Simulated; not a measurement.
Results of a calculation; reference values are marked as such.
Bi2+, 81 electrons, occupied as [Hg] 6p(up 0.625, down 0.375) (fractional occupations, a model configuration).

Level of theory: scalar-relativistic Kohn-Sham, BLYP, spin-polarised, spherical densities, point nucleus (a radial shooting solver on a logarithmic mesh with Libxc functionals).

Energy parts (hartree):
part                       energy
total                 -21531.0118
kinetic                24433.6049
electron-nucleus      -53778.5766
Hartree                 8209.0812
exchange-correlation    -395.1212

Orbitals (lengths in bohr, moments of r in powers of bohr):
orbital   occ.  eigenvalue (hartree)      <r^2>
1s up        1             -3333.708  0.0003459
1s down      1             -3333.708  0.0003459
2s up        1             -599.4998   0.005240
2s down      1             -599.4998   0.005240
2p up        3             -512.7985   0.004485
2p down      3             -512.7984   0.004485
3s up        1             -145.1908    0.03368
3s down      1             -145.1907    0.03368
3p up        3             -120.4299    0.03501
3p down      3             -120.4298    0.03501
3d up        5             -95.59509    0.02901
3d down      5             -95.59500    0.02901
4s up        1             -33.80969     0.1604
4s down      1             -33.80953     0.1603
4p up        3             -25.69945     0.1841
4p down      3             -25.69928     0.1841
4d up        5             -16.44133     0.2059
4d down      5             -16.44114     0.2059
4f up        7              -6.24654     0.2322
4f down      7              -6.24633     0.2322
5s up        1              -6.43891     0.7722
5s down      1              -6.43846     0.7722
5p up        3              -4.15974      1.012
5p down      3              -4.15929      1.012
5d up        5              -1.62817      1.740
5d down      5              -1.62687      1.736
6s up        1              -1.12948      4.818
6s down      1              -1.12382      4.811
6p up    0.625              -0.70918      7.780
6p down  0.375              -0.70289      7.812

The highest occupied level is 6p down at -19.126 eV. The density falls to 0.001 e/bohr^3 at r = 3.94 bohr. Summed over all electrons, <r^2> = 49.76 bohr^2, which gives a Langevin (diamagnetic) susceptibility term of -39.4 x 10^-6 cm^3/mol.

Run time: the calculation behind this needed 0.42 s of wall time on one thread (processor not recorded).
